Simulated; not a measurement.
Trial structure: SiGeF6, start arrangement: two intended bridges, planar ring.

```xyz
8

Si     0.0000     0.0000    -1.2713
Ge     0.0000     0.0000     1.2488
F      0.0000     1.4549    -2.1113
F      0.0000    -1.4549    -2.1113
F      0.0000     1.5329     2.1338
F      0.0000    -1.5329     2.1338
F      1.3055     0.0000    -0.0112
F     -1.3055     0.0000    -0.0112
```
Charge 0, spin multiplicity 1.

Calculation: PBE/def2-SVP, restricted.

After 13 energy evaluations the energy has fallen by 131.5 kcal/mol and it ends as a complex of F4Si + F2Ge (closest contact Ge2···F7 3.5 Å), SMILES F[Si](F)(F)F.[F][Ge][F]. Against the start: No longer counted as bonds: Ge2–F7 (1.81 → 3.48 Å), Ge2–F8 (1.81 → 3.48 Å). The end point (C2v, like the start): not converged to a minimum (two soft modes, at 25i and 19i cm⁻¹, are left).

Final geometry:
```xyz
8

Si     0.0000     0.0000    -1.8518
Ge    -0.0001     0.0000     2.3021
F      0.0000     1.3117    -2.7703
F      0.0000    -1.3117    -2.7703
F      0.0001     1.3363     3.4642
F      0.0001    -1.3363     3.4642
F      1.3071     0.0000    -0.9189
F     -1.3072     0.0000    -0.9190
```

Distances between the pieces and their soft modes are only loosely converged. Bonds are judged by distance (1.2 times the sum of covalent radii, 1.32 for bridging hydrogen, 1.5 where pieces are held stiffly; atoms across a flat four-ring of two O, N, S or halogen bridges, and doubly bridged s-block atoms, are not joined).
